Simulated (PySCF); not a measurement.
**Bond energies at MP2/def2-SVP beside a composite method**

PySCF, lowest determinants of a PBE0 search. The composite is CCSD(T) extrapolated to the basis-set limit from two correlation-consistent sets, with core-valence (CV) and scalar-relativistic (SR) terms as its label shows; it has no spin–orbit coupling and nothing beyond (T).

```csv
species,state (unpaired electrons),De MP2 (eV),De composite (eV),composite,dissociates to
AlI,singlet (closed shell),3.79,4.05,CCSD(T)/CBS(TQ)+CV,Al + I
TlC,"quartet (σ ↑, π ↑↑)",2.37,2.62,CCSD(T)/CBS(DT)+CV,Tl + C
HCl⁺,doublet (π ↑),4.35,4.83,CCSD(T)/CBS(TQ)+CV+SR,H + Cl⁺
KH,singlet (closed shell),1.25,1.84,CCSD(T)/CBS(TQ),K + H
RbLi,singlet (closed shell),0.36,0.74,CCSD(T)/CBS(DT)+CV,Rb + Li
SrH,doublet (σ ↑),1.29,1.74,CCSD(T)/CBS(DT),Sr + H
HAt,singlet (closed shell),2.75,3.16,CCSD(T)/CBS(TQ)+CV,H + At
BS,doublet (σ ↑),5.87,5.84,CCSD(T)/CBS(TQ)+CV+SR,B + S
```

Q: Does MP2 bind more or less than the composite, by how much on average, and where is the difference largest?

A: MP2/def2-SVP binds less on average, method and basis taken together: the mean signed difference is -0.35 eV and the mean absolute one 0.36 eV; it is largest for KH (-0.59 eV).

The molecules are drawn from runs that passed checks on state, spin purity and fit, so the hardest cases are missing and the errors look smaller than over all diatomics.

Correlated steps freeze the inner cores (0 to 15 orbitals); shallow outer-core shells are correlated. UHF and ROHF references stand side by side, which adds small steps between rows. Weak bonds: RbLi. Basis-set superposition, not corrected here, can be much of De in a small basis, most of all at correlated wavefunction levels. These are scalar-relativistic numbers at best; spin–orbit coupling would shift them, the dissociation energy most. For an ion De counts to the pair picked by the measured ionisation energies or electron affinities, which need not be the lowest pair at this level. Where the molecule has an RHF reference, its open-shell atoms are computed with UHF. States were picked by a PBE0 search and need not be the measured ground states.
